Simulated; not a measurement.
**A geometry optimisation of C2H3Al2F with B3LYP-D3(BJ)/6-311G****

The starting geometry of this gas-phase singlet was optimised with GFN2-xTB.

```xyz
8

C     0.7989   -0.1945    0.1730
C     1.8006   -0.7639    0.5765
Al   -1.1417    0.0217   -0.4281
Al    0.3585    2.1866   -0.0927
F    -0.6638    1.5709   -1.3955
H    -2.0946    0.6341    0.6608
H     2.6890   -1.2231    0.9176
H    -1.7290   -0.9881   -1.4496
```

Predict what becomes of its bonds when it is optimised with B3LYP-D3(BJ)/6-311G**.

A bond breaks, giving a structure with F5 bridging Al3 and Al4, given below by its coordinates. Contacts that open: Al3–Al4 (2.66 → 3.24 Å).

The energy falls by 0.50 eV over 12 steps:

| step | E − E(last) (eV) |
| --- | --- |
| 1 | 0.498 |
| 2 | 0.197 |
| 3 | 0.117 |
| 5 | 0.029 |
| 6 | 0.016 |
| 7 | 0.009 |
| 8 | 0.001 |
| 10 | 0.000 |
| 11 | 0.000 |
| 12 | 0.000 |

Final geometry (Å):

```csv
atom,x (Å),y (Å),z (Å)
C,0.5434,-0.4522,0.2606
C,1.6907,-0.6336,0.6274
Al,-1.3008,-0.0538,-0.3739
Al,1.0960,2.1044,-0.6615
F,-0.6761,1.6666,-0.9310
H,-2.3289,0.2331,0.7912
H,2.6878,-0.8144,0.9558
H,-1.6942,-0.8065,-1.7065
```

Frequencies at the end are all real (lowest 82 cm⁻¹). Run with an electronic-structure code, 86 s on 2 threads of AMD EPYC (Zen 3) (shared host).
